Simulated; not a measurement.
Reactions of CH5FSSi2 (`F[Si]1([SiH3])CS1`).

Gas-phase electronic energies from the program, PBE0-D4/def2-TZVP geometries. CCSD(T)/CBS adds triple-zeta CCSD(T) − MP2 to the extrapolated MP2 energy (def2 sets, frozen cores). This one scheme is used for every species. DFT in def2-TZVPP. Elements past krypton have def2 core potentials. For Br, Ge, In outer-core shells are correlated without core-valence functions, which leaves a few kJ/mol of doubt a bond. Scalar relativity is left out up to krypton. One conformer a species, not always the lowest.

```json
{"reaction": "`F[Si]1([SiH3])CS1` + `C[SiH2]O` → `C[SiH2]O[SiH3]` + `F[SiH]1CS1`", "CCSD(T)/CBS(def2) (kJ/mol)": "-99"}
{"reaction": "`F[Si]1([SiH3])CS1` + `BN[SiH2]C` → `BN([SiH3])[SiH2]C` + `F[SiH]1CS1`", "CCSD(T)/CBS(def2) (kJ/mol)": "?"}
{"reaction": "`F[Si]1([SiH3])CS1` + `[OH][InH][Br]` → `[SiH3][O][InH][Br]` + `F[SiH]1CS1`", "CCSD(T)/CBS(def2) (kJ/mol)": "-102"}
{"reaction": "`F[Si]1([SiH3])CS1` + `C#CS` → `C#CS[SiH3]` + `F[SiH]1CS1`", "CCSD(T)/CBS(def2) (kJ/mol)": "-53"}
{"reaction": "`F[Si]1([SiH3])CS1` + `[GeH3][SiH2][GeH2][SiH2][GeH3]` → `[SiH3][GeH2][SiH2][GeH2][SiH2][GeH3]` + `F[SiH]1CS1`", "CCSD(T)/CBS(def2) (kJ/mol)": "?"}
{"reaction": "`F[Si]1([SiH3])CS1` + `CO[SiH](N)O` → `CO[SiH](N)O[SiH3]` + `F[SiH]1CS1`", "CCSD(T)/CBS(def2) (kJ/mol)": "-99"}
```

(1) Fill in the missing values. (Estimate.)

Largest T1 diagnostic: 0.014, for `[OH][InH][Br]`.

## Answers

(1) Computed: `F[Si]1([SiH3])CS1` + `BN[SiH2]C` → `BN([SiH3])[SiH2]C` + `F[SiH]1CS1`: -36.2 kJ/mol; `F[Si]1([SiH3])CS1` + `[GeH3][SiH2][GeH2][SiH2][GeH3]` → `[SiH3][GeH2][SiH2][GeH2][SiH2][GeH3]` + `F[SiH]1CS1`: -19.8 kJ/mol.

Wall times of runs on species here (5 to 20 atoms): PBE0-D4/def2-TZVPP single point (14 runs), 1.9 to 6.5 s each on 2 to 6 threads, plus one NVIDIA H100 GPU for 4 of the runs; PBE0-D4/def2-TZVP vibrational analysis (11 runs), 43 s to 6.1 min each on 2 to 4 threads, plus one NVIDIA H100 GPU for one of the runs. They ran on various AMD EPYC, Arm Neoverse and Intel Xeon processors (where recorded). Some hosts and some GPUs were shared, so the times are rough. The program was a development build.
